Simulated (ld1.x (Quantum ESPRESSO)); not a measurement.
## Cr: ultrasoft pseudisation with PBE, scalar-relativistic reference atom.

The input file (ld1.x (Quantum ESPRESSO) 7.5):

```
&input
   title='Cr', zed=24., rel=1, dft='PBE', iswitch=3,
   config='[Ar] 3d5 4s0.75 4p0.25',
   nld=3, rlderiv=1.95, eminld=-7.0, emaxld=5.0, deld=0.02
 /
 &inputp
   pseudotype=3, tm=.true., lloc=-1, rcloc=1.60,
   nlcc=.false.,
   which_augfun='PSQ', rmatch_augfun_nc=.true.,
   file_pseudopw='Cr.UPF', file_wfcaegen='ae.wfc', file_wfcncgen='nc.wfc', file_beta='beta', file_chi='chi', file_wfcusgen='us.wfc'
 /
6
3S  1  0   2.00   0.00  1.20  1.60  0.0
4S  2  0   0.75   0.00  1.20  1.60  0.0
3P  2  1   6.00   0.00  1.35  1.80  0.0
4P  3  1   0.25   0.00  1.35  1.80  0.0
3D  3  2   5.00   0.00  1.25  1.75  0.0
3D  3  2   0.00   0.60  1.25  1.75  0.0
 &test
   configts(1)='3s2 3p6 3d5 4s0.75 4p0.25'
 /
```

Command:

```bash
ld1.x < Cr.in > Cr.out
```

Output (shortened: banner, matrices, multipoles, cross overlaps and the repeated all-electron block are left out):

```
Program LD1 v.7.5
     --------------------------- All-electron run ----------------------------

     Cr
     scalar relativistic calculation

     atomic number is 24.00
     dft =PBE   lsd =0 sic =0 latt =0  beta=0.20 tr2=1.0E-14
     Exchange-correlation= PBE
                           (   1   4   3   4   0   0   0)
     mesh =1183 r(mesh) =  99.18097 a.u. xmin = -7.00 dx = 0.01250
     1 Ry =  13.60569312 eV, c = 137.03599908

     n l     nl                  e(Ry)          e(Ha)          e(eV)
     1 0     1S 1( 2.00)      -432.2705      -216.1352     -5881.3391
     2 0     2S 1( 2.00)       -49.0593       -24.5297      -667.4861
     2 1     2P 1( 6.00)       -41.2358       -20.6179      -561.0413
     3 0     3S 1( 2.00)        -5.4655        -2.7327       -74.3619
     3 1     3P 1( 6.00)        -3.3676        -1.6838       -45.8184
     3 2     3D 1( 5.00)        -0.2408        -0.1204        -3.2769
     4 0     4S 1( 0.75)        -0.3137        -0.1569        -4.2682
     4 1     4P 1( 0.25)        -0.0883        -0.0442        -1.2016

     final scf error:  8.1E-15 reached in  24 iterations

     Etot =   -2101.002558 Ry,   -1050.501279 Ha,  -28585.596058 eV

     Ekin =    2122.269609 Ry,    1061.134804 Ha,   28874.949023 eV
     Encl =   -5013.211491 Ry,   -2506.605745 Ha,  -68208.217100 eV
     Eh   =     887.141621 Ry,     443.570811 Ha,   12070.176656 eV
     Exc  =     -97.202298 Ry,     -48.601149 Ha,   -1322.504637 eV

     normalization and overlap integrals

     s(1S/1S) =  1.000000  <r> =   0.0636  <r2> =    0.0054  r(max) =   0.0417
     s(2S/2S) =  1.000000  <r> =   0.2931  <r2> =    0.1015  r(max) =   0.2428
     s(2P/2P) =  1.000000  <r> =   0.2598  <r2> =    0.0831  r(max) =   0.1988
     s(3S/3S) =  1.000000  <r> =   0.9021  <r2> =    0.9404  r(max) =   0.7764
     s(3P/3P) =  1.000000  <r> =   0.9662  <r2> =    1.1039  r(max) =   0.7961
     s(3D/3D) =  1.000000  <r> =   1.5034  <r2> =    3.2507  r(max) =   0.8369
     s(4S/4S) =  1.000000  <r> =   3.4101  <r2> =   13.5831  r(max) =   2.7441
     s(4P/4P) =  1.000000  <r> =   5.2280  <r2> =   33.0162  r(max) =   3.8940

     ------------------------ End of All-electron run ------------------------

     --------------------- Generating US pseudopotential ---------------------

      Generating local potential from pseudized AE potential:
      Matching radius rcloc =   1.6000

      Local pseudo, rcloc= 1.603 Estimated cut-off energy=     9.65 Ry
      Wfc-us  3S rcutus= 1.603  Estimated cut-off energy=    21.38 Ry
      Wfc-us  4S rcutus= 1.603  Estimated cut-off energy=    44.02 Ry
      Wfc-us  3P rcutus= 1.817  Estimated cut-off energy=    26.01 Ry
      Wfc-us  4P rcutus= 1.817  Estimated cut-off energy=    49.31 Ry
      Wfc-us  3D rcutus= 1.772  Estimated cut-off energy=    36.65 Ry
      Wfc-us  3D rcutus= 1.772  Estimated cut-off energy=    48.83 Ry

     Q pseudized with Bessel functions
     Expected ecutrho=     252.3984 due to l1=  2   l2=  2

     ------------------- End of pseudopotential generation -------------------

     Computing logarithmic derivative in   1.94588
     Computing logarithmic derivative in   1.94588
     Computing the partial wave expansion
     R is outside the sphere for l=    0 j= 0.00
     R is outside the sphere for l=    0 j= 0.00
     R is outside the sphere for l=    1 j= 0.00
     R is outside the sphere for l=    1 j= 0.00
     R is outside the sphere for l=    2 j= 0.00
     R is outside the sphere for l=    2 j= 0.00

     ---------------------- Testing the pseudopotential ----------------------

     Cr
     scalar relativistic calculation

     atomic number is 24.00   valence charge is 14.00
     dft =PBE   lsd =0 sic =0 latt =0  beta=0.20 tr2=1.0E-14
     mesh =1183 r(mesh) =  99.18097 xmin = -7.00 dx = 0.01250

     n l     nl             e AE (Ry)        e PS (Ry)    De AE-PS (Ry)
     1 0     3S   1( 2.00)       -5.46550       -5.46549       -0.00000
     2 1     3P   1( 6.00)       -3.36759       -3.36759       -0.00000
     3 2     3D   1( 5.00)       -0.24085       -0.24085       -0.00000
     2 0     4S   1( 0.75)       -0.31371       -0.31370       -0.00001
     3 1     4P   1( 0.25)       -0.08832       -0.08831       -0.00000

     eps = 3.9E-15  iter = 11

     Etot =   -2101.002558 Ry,   -1050.501279 Ha,  -28585.596058 eV
     Etotps =  -173.141751 Ry,     -86.570875 Ha,   -2355.713529 eV

     Ekin =      35.160126 Ry,      17.580063 Ha,     478.377889 eV
     Encl =    -349.834843 Ry,    -174.917422 Ha,   -4759.745518 eV
     Ehrt =     146.454643 Ry,      73.227322 Ha,    1992.616932 eV
     Ecxc =     -19.623762 Ry,      -9.811881 Ha,    -266.994889 eV
     Epseu=      14.702085 Ry,       7.351042 Ha,     200.032057 eV

     ---------------------- End of pseudopotential test ----------------------
```

The ghost test of this file was not conclusive. Its overlap operator is not positive definite in a basis up to 400 Ry (lowest eigenvalue s -0.11), so the file is unfit for use: the generalised eigenproblem breaks down once the basis is large enough, and its test numbers describe a broken file.

Generation and configuration tests took about 2.1 s on one core of a shared server CPU.

Transferability test of the new file with ld1.x, input:

```
&input
   title='Cr', zed=24., rel=1, dft='PBE', iswitch=2,
   config='[Ar] 3d5 4s0.75 4p0.25'
 /
 &test
   file_pseudo='Cr.UPF', nconf=8,
   configts(1)='3s2 3p6 3d5 4s0.75 4p0.25',
   configts(2)='3s2 3p6 3d5 4s1 4p0',
   configts(3)='3s2 3p6 3d5 4s0 4p0',
   configts(4)='3s2 3p6 3d4 4s0 4p0',
   configts(5)='3s2 3p6 3d6 4s0 4p0',
   configts(6)='3s2 3p6 3d4 4s1 4p1',
   configts(7)='3s2 3p5 3d5 4s1 4p0',
   configts(8)='3s1 3p6 3d5 4s1 4p0'
 /
```

```bash
ld1.x < Cr.test.in > Cr.test.out
```

Pseudopotential blocks of its output, shortened (energy terms left out):

```
     ---------------------- Testing the pseudopotential ----------------------

     n l     nl             e AE (Ry)        e PS (Ry)    De AE-PS (Ry)
     1 0     3S   1( 2.00)       -5.46550       -5.46549       -0.00000
     2 1     3P   1( 6.00)       -3.36759       -3.36759       -0.00000
     3 2     3D   1( 5.00)       -0.24085       -0.24085       -0.00000
     2 0     4S   1( 0.75)       -0.31371       -0.31370       -0.00001
     3 1     4P   1( 0.25)       -0.08832       -0.08831       -0.00000

     eps = 4.0E-15  iter = 11

     Etot =   -2101.002558 Ry,   -1050.501279 Ha,  -28585.596058 eV
     Etotps =  -173.141751 Ry,     -86.570875 Ha,   -2355.713529 eV

     ---------------------- End of pseudopotential test ----------------------

          ---------------------- Testing the pseudopotential ----------------------

     n l     nl             e AE (Ry)        e PS (Ry)    De AE-PS (Ry)
     1 0     3S   1( 2.00)       -5.43824       -5.43887        0.00063
     2 1     3P   1( 6.00)       -3.33999       -3.33987       -0.00012
     3 2     3D   1( 5.00)       -0.21409       -0.21309       -0.00100
     2 0     4S   1( 1.00)       -0.29450       -0.29556        0.00106
     3 1     4P   1( 0.00)       -0.07265       -0.07176       -0.00089

     eps = 7.3E-15  iter = 24

     Etot =   -2101.058399 Ry,   -1050.529200 Ha,  -28586.355814 eV
     Etotps =  -173.197747 Ry,     -86.598874 Ha,   -2356.475399 eV
     dEtot_ae =      -0.055841 Ry
     dEtot_ps =      -0.055996 Ry,   Delta E=       0.000155 Ry

     ---------------------- End of pseudopotential test ----------------------

          ---------------------- Testing the pseudopotential ----------------------

     n l     nl             e AE (Ry)        e PS (Ry)    De AE-PS (Ry)
     1 0     3S   1( 2.00)       -5.95220       -5.95202       -0.00018
     2 1     3P   1( 6.00)       -3.85684       -3.85551       -0.00134
     3 2     3D   1( 5.00)       -0.72577       -0.72759        0.00183
     2 0     4S   1( 0.00)       -0.73147       -0.76119        0.02972  !
     3 1     4P   1( 0.00)       -0.44104       -0.45531        0.01427  !

     eps = 5.0E-15  iter = 15

     Etot =   -2100.551196 Ry,   -1050.275598 Ha,  -28579.454958 eV
     Etotps =  -172.684120 Ry,     -86.342060 Ha,   -2349.487146 eV
     dEtot_ae =       0.451363 Ry
     dEtot_ps =       0.457631 Ry,   Delta E=      -0.006268 Ry

     ---------------------- End of pseudopotential test ----------------------

          ---------------------- Testing the pseudopotential ----------------------

     n l     nl             e AE (Ry)        e PS (Ry)    De AE-PS (Ry)
     1 0     3S   1( 2.00)       -6.99316       -6.98862       -0.00455
     2 1     3P   1( 6.00)       -4.88474       -4.87944       -0.00530  !
     3 2     3D   1( 4.00)       -1.67988       -1.67775       -0.00213
     2 0     4S   1( 0.00)       -1.37009       -1.42485        0.05476  !
     3 1     4P   1( 0.00)       -0.98872       -1.02315        0.03443  !

     eps = 6.7E-16  iter = 17

     Etot =   -2099.371357 Ry,   -1049.685678 Ha,  -28563.402430 eV
     Etotps =  -171.503754 Ry,     -85.751877 Ha,   -2333.427444 eV
     dEtot_ae =       1.631202 Ry
     dEtot_ps =       1.637997 Ry,   Delta E=      -0.006795 Ry

     ---------------------- End of pseudopotential test ----------------------
```

The test run then stopped with an error in chargeps: “negative rho”.
